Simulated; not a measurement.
Series Cu(acac)L: binding per atom (eV) at several levels, gas phase, relaxed structures. Binding counts from free atoms in the multiplicity of their measured ground term, without zero-point energy. Names give formal oxidation states. The structures are stationary points that may keep the symmetry of their start.

| species | state | geometry | PBE-D4/def2-SVP | PBE-D4/def2-TZVP | r2SCAN-D4/def2-TZVP | PBE0-D4/def2-SVP | PBE0-D4/def2-TZVP |
| --- | --- | --- | --- | --- | --- | --- | --- |
| Cu(acac)(CNMe) (C7H10CuNO2) | singlet | r2SCAN-D4/def2-SVP | 4.70 | 4.61 | 4.48 | 4.56 | 4.47 |
| Cu(acac)(SMe2) (C7H13CuO2S) | singlet | PBE-D4/def2-SVP | 4.38 | 4.31 | 4.22 | 4.27 | 4.21 |
| Cu(acac)(C2Me2) (C9H13CuO2) | singlet | PBE-D4/def2-SVP | 4.67 | 4.58 | 4.47 | 4.55 | 4.47 |

Time and hardware: 38 timed runs behind this needed 2.3 to 61 s of wall time each (median 8.3 s), on 2 to 4 threads of various AMD EPYC and Intel Xeon processors, plus one NVIDIA H100 GPU for 13 of the runs. Shared hosts and GPUs; development build.
